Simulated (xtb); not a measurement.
CH10FNSi3, SMILES C[SiH2][Si@@H](N)[SiH2]F. All values are semi-empirical tight-binding results from xtb (GFN2-xTB unless named), good for trends rather than for accurate numbers. The structure is a stationary point at GFN2-xTB. The structure was generated by enumeration; whether it is a known compound was not checked. One conformer was computed; it need not be the lowest.

Optimised geometry:

Bond lengths (Å): C1–Si2 1.899, C1–H7 1.086, C1–H8 1.085, C1–H9 1.087, Si2–Si3 2.314, Si2–H10 1.473, Si2–H11 1.472, Si3–N4 1.731, Si3–Si5 2.311, Si3–H12 1.492, N4–H13 1.008, N4–H14 1.007, Si5–F6 1.620, Si5–H15 1.460, Si5–H16 1.461. Bond angles (°): Si2–C1–H7 111.3, Si2–C1–H8 111.5, Si2–C1–H9 111.2, H7–C1–H8 107.5, H7–C1–H9 107.5, H8–C1–H9 107.5, C1–Si2–Si3 109.2, C1–Si2–H10 107.1, C1–Si2–H11 107.1, Si3–Si2–H10 113.9, Si3–Si2–H11 114.2, H10–Si2–H11 104.9, Si2–Si3–N4 105.1, Si2–Si3–Si5 117.3, Si2–Si3–H12 109.8, N4–Si3–Si5 104.8, N4–Si3–H12 111.4, Si5–Si3–H12 108.2, Si3–N4–H13 119.5, Si3–N4–H14 120.0, H13–N4–H14 109.4, Si3–Si5–F6 108.8, Si3–Si5–H15 118.3, Si3–Si5–H16 115.6, F6–Si5–H15 101.5, F6–Si5–H16 102.0, H15–Si5–H16 108.5.
Charge 0, spin multiplicity 1.

```yaml
orbital_gap: 3.87 eV
dipole_moment: 1.69 D
zero_point_energy: 66.3 kcal/mol
G − E(el) at 298.15 K (modified RRHO): 42.3 kcal/mol
static polarisability (D4 model): 108.6 bohr³
solvation energy, GFN2-xTB/ALPB(water): -3.4 kcal/mol
solvation energy, GFN2-xTB/ALPB(methanol): -5.8 kcal/mol
```

Computed atomic charges and the Wiberg bond orders between heavy atoms:
charges (e) C1 -0.21, Si2 0.36, Si3 0.34, N4 -0.43, Si5 0.46, F6 -0.30, H7 0.01, H8 0.02, H9 0.01, H10 -0.11, H11 -0.11, H12 -0.11, H13 0.15, H14 0.14, H15 -0.10, H16 -0.12. Bond orders C1–Si2 0.91, Si2–Si3 0.82, Si3–N4 1.16, Si3–Si5 0.80, Si5–F6 1.09.
